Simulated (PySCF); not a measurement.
Constitutional and geometric isomers with formula CH6B2O. All species are isolated molecules in the gas phase. One relaxed conformer stands for each flexible species; it need not be the lowest. Strings in code marks are SMILES.

The S1 excitation (TDA) from two functionals at the same geometries (B3LYP-D3(BJ)/def2-TZVP), both in PySCF: PBE-D3(BJ)/def2-TZVP and M06-2X/def2-TZVP. Excitations are Tamm–Dancoff values on a coarser integration grid. The basis has no diffuse functions, so Rydberg states are missing or too high.

```
species                                            PBE-D3(BJ)/def2-TZVP (eV)  M06-2X/def2-TZVP (eV)
-------------------------------------------------  -------------------------  ---------------------
`CBBO` (C–B–B–O torsion -95°, B–B–O–H torsion 0°)                       3.99                   4.37
`BBOC`                                                                  3.80                   4.25
`O(B)CB`                                                                4.35                   5.64
`BOBC`                                                                  5.77                   6.07
`BBCO`                                                                  3.37                   4.73
`CB(O)B`                                                                4.03                   4.37
```

Over these rows, drawn at random from the members with no instability flagged (it was tested for open shells, ions and some series alone), PBE minus M06-2X: mean -0.69 eV, from -1.36 eV to -0.30 eV.
